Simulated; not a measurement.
Numerical settings for neutral moscovium, [Rn] 5f14 6d10 7s2 7p3. Calculated with a radial shooting solver on a logarithmic mesh with Libxc functionals: Dirac Kohn-Sham, LDA (Slater exchange, Perdew-Wang correlation), spin-unpolarised, spherical densities, point nucleus; open shells fill j = l - 1/2 first. The defaults (mesh step 0.008 in ln r, mesh end at 40 bohr or more with all orbitals vanishing there, Anderson mixing 0.5 over 9 steps, residual threshold near 1e-9 with the energy settled to 1e-9 hartree or 1e-11 of itself, here a cap of 98 iterations) give E = -51197.233 hartree and 7p3/2 at -2.760 eV in 15 iterations. Run on one thread of a shared host, so times are rough (Arm Neoverse N1): 0.33 s of CPU time, 0.33 s wall, 15 iterations on 2728 mesh points. Changes against that run (0 stands for a change within the tolerance of the run):

setting,iterations,converged,E (mhartree),e(7p3/2) (meV),CPU (s)
mesh step in ln r 0.12,4,no,diverged,-,0.02
mesh step in ln r 0.03,15,yes,+0.0661,0,0.11
mesh step in ln r 0.005,15,yes,0,0,0.51
mesh end (bohr) 1,14,level above zero,+6.15e+05,+1.78e+06,0.22
mesh end (bohr) 12,15,yes,+0.195,+21.7,0.31
residual threshold 0.01,9,yes,0,+1.35,0.25
residual threshold 1e-13,25,yes,0,0,0.43
mixing 1,12,yes,0,0,0.29
"linear mixing, mixing 0.2",90,yes,0,0,1.3
"linear mixing, mixing 0.05",98,no,+0.111,-13,1.7
mixing history 3,17,yes,0,0,0.35
iteration cap 5,5,no,+0.0758,-32.6,0.14

Settled on a wrong energy, with an occupied level pushed above zero by the early mesh end: mesh end (bohr) 1 (+615 hartree). Apart from these: no run marked as converged misses the energy by more than 1 mhartree. A mesh that ends early acts as a hard wall.
